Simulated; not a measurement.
C6H12N2Pd⁺, that is trans-PdMe2(CNMe)2 with one electron fewer. Total charge 1; doublet. Geometry PBE-D4/def2-SVP, that of the neutral singlet.

Cartesian coordinates in Å:
```
Pd -0.010 -0.013 -0.001
C -1.188 0.695 1.647
H -0.707 1.612 2.050
H -1.254 -0.053 2.462
H -2.219 0.952 1.330
C 0.951 -1.189 1.184
N 1.545 -1.909 1.912
C 2.254 -2.762 2.779
H 2.376 -2.291 3.776
H 3.260 -2.989 2.369
H 1.706 -3.718 2.910
C 1.186 -0.695 -1.647
H 2.061 -0.018 -1.745
H 0.620 -0.675 -2.600
H 1.558 -1.727 -1.489
C -0.971 1.164 -1.188
N -1.559 1.890 -1.915
C -2.256 2.754 -2.779
H -1.597 3.099 -3.603
H -2.627 3.643 -2.228
H -3.127 2.231 -3.225
```

In the def2 sets Pd takes a core potential; there is no spin–orbit coupling.

Question: Estimate the α-spin orbital energies around the gap (eV) with PBE-D4/def2-TZVP, r2SCAN-D4/def2-TZVP, PBE0-D4/def2-TZVP.

Answer: 
| orbital | PBE-D4/def2-TZVP | r2SCAN-D4/def2-TZVP | PBE0-D4/def2-TZVP |
| --- | --- | --- | --- |
| HOMO−5 | -12.37 | -12.67 | -13.78 |
| HOMO−4 | -10.94 | -11.15 | -12.38 |
| HOMO−3 | -10.72 | -10.90 | -12.08 |
| HOMO−2 | -10.44 | -10.86 | -11.89 |
| HOMO−1 | -10.26 | -10.47 | -11.70 |
| HOMO | -9.83 | -10.04 | -11.27 |
| LUMO | -5.85 | -5.68 | -4.93 |
| LUMO+1 | -5.32 | -5.22 | -4.23 |
| LUMO+2 | -5.17 | -4.94 | -4.11 |
| LUMO+3 | -4.38 | -4.09 | -3.24 |
| LUMO+4 | -4.37 | -4.09 | -3.23 |
| LUMO+5 | -3.21 | -2.51 | -2.48 |
| β HOMO | -9.81 | -10.03 | -11.18 |
| β LUMO | -9.26 | -8.88 | -8.30 |

Wall times with 21 atoms in the input: PBE-D4/def2-TZVP single point, 5 s; r2SCAN-D4/def2-TZVP single point, 8.5 s; PBE0-D4/def2-TZVP single point, 13 s. They ran on 4 threads of Intel Xeon 6975P-C. Launch command: `dft run in.yaml --threads 4 --pin off --events-out ev --progress --plain --max-ram 8704MiB`. Each time covers all that its run computed. The hosts were shared with other jobs. The program was a development build.
